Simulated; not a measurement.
Reactions of `[CH3][GeH]([CH3])[CH3]`.

Gas-phase electronic energies from the program, PBE0-D4/def2-TZVP geometries. CCSD(T)/CBS adds triple-zeta CCSD(T) − MP2 to the extrapolated MP2 energy (def2 sets, frozen cores). This one scheme is used for every species. Functionals use def2-TZVPP. B3LYP here is the variant with VWN-RPA as its local correlation; programs differ in this. Open shells (•) are unrestricted, without spin–orbit coupling. Elements past krypton have def2 core potentials. For Br, Ge, Sn outer-core shells are correlated without core-valence functions, which leaves a few kJ/mol of doubt a bond. Scalar relativity is left out up to krypton. Each species was taken in one conformer, which may not be the lowest.

| reaction | CCSD(T)/CBS(def2) (kJ/mol) |
| --- | --- |
| `[CH3][GeH]([CH3])[CH3]` → `[CH3]`• + `[CH3][GeH][CH3]`• | 362 |
| `[CH3][GeH]([CH3])[CH3]` + `B[SiH2]OCC` → `[BH2][GeH]([CH3])[CH3]` + `CCO[SiH2]C` | -26 |
| `[CH3][GeH]([CH3])[CH3]` + `C#[C][SnH3]` → `C#[C][GeH]([CH3])[CH3]` + `[CH3][SnH3]` | -4 |
| `[CH3][GeH]([CH3])[CH3]` + `OC(O)O` → `CC(O)(O)O` + `[CH3][GeH2][CH3]` | 15 |
| `[CH3][GeH]([CH3])[CH3]` + `[AlH2][BH][GeH3]` → `C[B]([AlH2])[GeH3]` + `[CH3][GeH2][CH3]` | -10 |
| `[CH3][GeH]([CH3])[CH3]` + SiH₄ → `[CH3][GeH]([CH3])[SiH3]` + CH₄ | ? |
| `[CH3][GeH]([CH3])[CH3]` + `C#C` → `C#[C][GeH]([CH3])[CH3]` + CH₄ | -43 |
| `[CH3][GeH]([CH3])[CH3]` + `CNBCBr` → `[CH3][GeH]([CH3])[Br]` + `CCBNC` | ? |
| `[CH3][GeH]([CH3])[CH3]` + `F[SiH2]S[SiH3]` → `C[SiH2]S[SiH2]F` + `[CH3][GeH2][CH3]` | ? |
| `[CH3][GeH]([CH3])[CH3]` + HCl → `[CH3][GeH]([CH3])[Cl]` + CH₄ | -105 |

(1) Fill in the missing values. (Best estimate.)

Largest T1 diagnostic: 0.014, for `C#[C][SnH3]`.

Answers

(1) Computed: `[CH3][GeH]([CH3])[CH3]` + SiH₄ → `[CH3][GeH]([CH3])[SiH3]` + CH₄: -30.6 kJ/mol; `[CH3][GeH]([CH3])[CH3]` + `CNBCBr` → `[CH3][GeH]([CH3])[Br]` + `CCBNC`: -113.3 kJ/mol; `[CH3][GeH]([CH3])[CH3]` + `F[SiH2]S[SiH3]` → `C[SiH2]S[SiH2]F` + `[CH3][GeH2][CH3]`: -18.0 kJ/mol.

Wall times of runs on species here (2 to 15 atoms): PBE0-D4/def2-TZVPP single point (25 runs), 0.2 to 9 s each on 2 to 4 threads, plus one NVIDIA H100 GPU for 3 of the runs; PBE0-D4/def2-TZVP vibrational analysis (16 runs), 1.5 s to 8.5 min each on 2 to 4 threads. They ran on various AMD EPYC, Arm Neoverse and Intel Xeon processors (where recorded). Some hosts and some GPUs were shared with other jobs. The program was a development build.
